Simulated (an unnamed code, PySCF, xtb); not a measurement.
Dimer: HBr (SMILES Br) (first 2 atoms) with H4OSi (SMILES O[SiH3]); geometry from B3LYP-D3(BJ)/def2-TZVP.
(charge 0, multiplicity 1):
```tsv
atom	x (Å)	y (Å)	z (Å)
Br	-0.6094	-1.1556	-0.0208
H	-0.1549	-0.4227	1.1354
O	0.4142	0.4928	2.6908
Si	-0.0908	0.1268	4.2355
H	1.0989	1.1549	2.5641
H	1.0380	-0.3805	5.0490
H	-1.1204	-0.9128	4.0636
H	-0.6578	1.3243	4.8970
```

```json
[
 {"level": "GFN2-xTB", "interaction energy (kJ/mol)": "-29.1", "minus MP2/CBS(def2-TZVPPD, def2-QZVPPD) + ΔCCSD(T)/def2-TZVPPD": "-10.6", "cost": "-"},
 {"level": "HF/3-21G (no counterpoise)", "interaction energy (kJ/mol)": "-33.2", "minus MP2/CBS(def2-TZVPPD, def2-QZVPPD) + ΔCCSD(T)/def2-TZVPPD": "-14.7", "cost": "-"},
 {"level": "HF/6-31G* (no counterpoise)", "interaction energy (kJ/mol)": "-16.6", "minus MP2/CBS(def2-TZVPPD, def2-QZVPPD) + ΔCCSD(T)/def2-TZVPPD": "1.9", "cost": "-"},
 {"level": "SVWN5/def2-TZVPPD", "interaction energy (kJ/mol)": "-33.0", "minus MP2/CBS(def2-TZVPPD, def2-QZVPPD) + ΔCCSD(T)/def2-TZVPPD": "-14.5", "cost": "×0.8"},
 {"level": "BLYP-D4/def2-TZVPPD", "interaction energy (kJ/mol)": "-19.4", "minus MP2/CBS(def2-TZVPPD, def2-QZVPPD) + ΔCCSD(T)/def2-TZVPPD": "-0.9", "cost": "×1"},
 {"level": "r2SCAN-D3(BJ)/def2-TZVPPD", "interaction energy (kJ/mol)": "-20.8", "minus MP2/CBS(def2-TZVPPD, def2-QZVPPD) + ΔCCSD(T)/def2-TZVPPD": "-2.3", "cost": "×2"},
 {"level": "B3LYP/6-31G*", "interaction energy (kJ/mol)": "-20.2", "minus MP2/CBS(def2-TZVPPD, def2-QZVPPD) + ΔCCSD(T)/def2-TZVPPD": "-1.6", "cost": "-"},
 {"level": "B3LYP-D4/def2-TZVPPD", "interaction energy (kJ/mol)": "-20.4", "minus MP2/CBS(def2-TZVPPD, def2-QZVPPD) + ΔCCSD(T)/def2-TZVPPD": "-1.9", "cost": "×1"},
 {"level": "PBE0/def2-TZVPPD", "interaction energy (kJ/mol)": "-17.7", "minus MP2/CBS(def2-TZVPPD, def2-QZVPPD) + ΔCCSD(T)/def2-TZVPPD": "0.9", "cost": "×1"},
 {"level": "PBE0-D3(BJ)/def2-TZVPPD", "interaction energy (kJ/mol)": "-21.8", "minus MP2/CBS(def2-TZVPPD, def2-QZVPPD) + ΔCCSD(T)/def2-TZVPPD": "-3.3", "cost": "×1"},
 {"level": "PBE0-D4/def2-TZVPPD", "interaction energy (kJ/mol)": "-21.5", "minus MP2/CBS(def2-TZVPPD, def2-QZVPPD) + ΔCCSD(T)/def2-TZVPPD": "-2.9", "cost": "×1"},
 {"level": "M06-2X/def2-TZVPPD", "interaction energy (kJ/mol)": "-17.8", "minus MP2/CBS(def2-TZVPPD, def2-QZVPPD) + ΔCCSD(T)/def2-TZVPPD": "0.7", "cost": "-"},
 {"level": "CAM-B3LYP-D3(BJ)/def2-TZVPPD", "interaction energy (kJ/mol)": "-21.7", "minus MP2/CBS(def2-TZVPPD, def2-QZVPPD) + ΔCCSD(T)/def2-TZVPPD": "-3.2", "cost": "×2"},
 {"level": "CAM-B3LYP-D4/def2-TZVPPD", "interaction energy (kJ/mol)": "-21.4", "minus MP2/CBS(def2-TZVPPD, def2-QZVPPD) + ΔCCSD(T)/def2-TZVPPD": "-2.9", "cost": "×2"},
 {"level": "wB97X-V/def2-TZVPPD", "interaction energy (kJ/mol)": "-18.5", "minus MP2/CBS(def2-TZVPPD, def2-QZVPPD) + ΔCCSD(T)/def2-TZVPPD": "0.0", "cost": "×3"},
 {"level": "B2PLYP-D4/def2-TZVPPD", "interaction energy (kJ/mol)": "-19.1", "minus MP2/CBS(def2-TZVPPD, def2-QZVPPD) + ΔCCSD(T)/def2-TZVPPD": "-0.5", "cost": "×2"},
 {"level": "MP2/def2-SVPD", "interaction energy (kJ/mol)": "-17.5", "minus MP2/CBS(def2-TZVPPD, def2-QZVPPD) + ΔCCSD(T)/def2-TZVPPD": "1.0", "cost": "-"},
 {"level": "CCSD/def2-SVPD", "interaction energy (kJ/mol)": "-13.7", "minus MP2/CBS(def2-TZVPPD, def2-QZVPPD) + ΔCCSD(T)/def2-TZVPPD": "4.8", "cost": "-"},
 {"level": "CCSD(T)/def2-SVPD", "interaction energy (kJ/mol)": "-15.0", "minus MP2/CBS(def2-TZVPPD, def2-QZVPPD) + ΔCCSD(T)/def2-TZVPPD": "3.5", "cost": "×3"},
 {"level": "MP2/CBS(def2-TZVPPD, def2-QZVPPD) + ΔCCSD(T)/def2-TZVPPD", "interaction energy (kJ/mol)": "-18.5", "minus MP2/CBS(def2-TZVPPD, def2-QZVPPD) + ΔCCSD(T)/def2-TZVPPD": "0.0", "cost": "×100*"}
]
```

 The comparison column counts from a level with limits of its own.

The rows run from -33.2 (HF/3-21G (no counterpoise)) to -13.7 kJ/mol (CCSD/def2-SVPD). The dispersion term adds -4.2 in PBE0-D3(BJ), -3.8 in PBE0-D4. The 4 functionals in def2-TZVPPD without D3 or D4 span 15.4, from SVWN5 to PBE0.

Interaction energies are E(AB) − E(A) − E(B) at the monomers' geometry in the complex; basis-set methods are counterpoise corrected. Rows marked so take none.

Frozen-core correlation. Filled d and f shells under p-block atoms count as core. CBS: X⁻³ extrapolation of the correlation energy, Hartree–Fock from the larger set. Rows in 3-21G, 6-31G* carry no dispersion term and start afresh at each structure (6-31G* with six Cartesian d functions); the Pople sets are all-electron and without relativity.

Run with the unnamed code with Gaussian orbitals; PySCF for 3-21G rows, 6-31G* rows, M06-2X, the dispersion terms; xtb for the GFN methods.

Costs are rough ratios of core time to PBE/def2-TZVPPD (about 5 s over the structures, on one shared machine); a dash marks a level with no comparable run of its own. A star marks coupled-cluster runs past 200 virtual orbitals, where the program's memory plan changes under this machine's limit, so their costs aren't comparable with smaller runs.
